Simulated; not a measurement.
Results of a calculation; reference values are marked as such.
All-electron atom: Pu XC in [He] 2s1 2p1 3p1 (not the ground configuration).

Code: a radial shooting solver on a logarithmic mesh with Libxc functionals. Model: scalar-relativistic Kohn-Sham, BP86, spin-unpolarised, spherical densities, finite nucleus; Fermi nuclear charge, rms radius 5.8948 fm.

Energy parts (hartree):
| part | energy |
|---|---|
| total | -13016.6454 |
| kinetic | 17179.2928 |
| electron-nucleus | -30416.9968 |
| Hartree | 323.4033 |
| exchange-correlation | -102.3447 |

Orbitals (lengths in bohr, moments of r in powers of bohr; <r^-3> diverges for s and p1/2; r(max) is where P^2 peaks; r(90%) holds 90 % of the orbital's charge):
orbital,occ.,eigenvalue (hartree),r(max),r(90%),<r^4>,<r^-3>
1s,2,-4947.706,0.007804,0.0245,1.716e-07,-
2s,1,-1243.213,0.04574,0.0836,0.00002030,-
2p,1,-1100.214,0.03887,0.0808,0.00001769,57320
3p,1,-481.6673,0.1216,0.189,0.0005394,17960

The highest occupied level is 3p at -13106.8 eV. The electron density at the nucleus is 7.249e+06 e/bohr^3 (large components only). Summed over all electrons, <r^2> = 0.02580 bohr^2, which gives a Langevin (diamagnetic) susceptibility term of -0.0204 x 10^-6 cm^3/mol.

Cost: the calculation behind this needed 0.05 s of wall time on one thread (processor not recorded).
